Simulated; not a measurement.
CH3ClOSiZn at its PBE0-D4/def2-TZVP geometry, where that method's forces vanish. Total charge 0; spin multiplicity 1. The bonds changed during the relaxation, so this is another structure than the one it started from.

```csv
atom,x (Å),y (Å),z (Å)
Si1,-0.0034,0.8216,0.5641
C2,0.2751,-0.1587,-1.0623
Cl3,-1.3003,-0.4025,-1.9405
O4,1.2838,-0.5426,-1.5328
Zn5,-0.0564,-2.9204,1.2021
H6,-1.2144,0.3014,1.2330
H7,1.2100,0.6718,1.3989
H8,-0.1944,2.2295,0.1375
```

Q: For each bond, give half the difference of the two atoms' forces along it (eV/Å; positive pushes the atoms apart) under PBE-D4, r2SCAN-D4, B3LYP-D4, ωB97M-V in def2-TZVPP. (An estimate is asked.)

A: the program gave:
| bond | length (Å) | PBE-D4 | r2SCAN-D4 | B3LYP-D4 | ωB97M-V |
| --- | --- | --- | --- | --- | --- |
| Si1–C2 | 1.919 | -0.42 | -0.23 | -0.05 | 0.03 |
| Si1–H6 | 1.478 | 0.07 | -0.02 | -0.07 | -0.11 |
| Si1–H7 | 1.480 | 0.09 | -0.01 | -0.08 | -0.12 |
| Si1–H8 | 1.483 | 0.11 | -0.01 | -0.08 | -0.14 |
| C2–Cl3 | 1.820 | 0.11 | 0.25 | 0.31 | 0.06 |
| C2–O4 | 1.177 | 1.15 | 0.42 | 0.18 | 0.09 |

B3LYP here is the variant with VWN-RPA as its local correlation; programs differ in this.

Wall-clock times of runs on this molecule (8 atoms): PBE-D4/def2-TZVPP single point, 1.6 s; r2SCAN-D4/def2-TZVPP single point, 2.7 s; wB97M-V/def2-TZVPP single point, 6.5 s; PBE0-D4/def2-TZVP relaxation, 2.1 min. They ran on 4 threads of Intel Xeon 6975P-C. The hosts were shared with other jobs. The program was a development build.
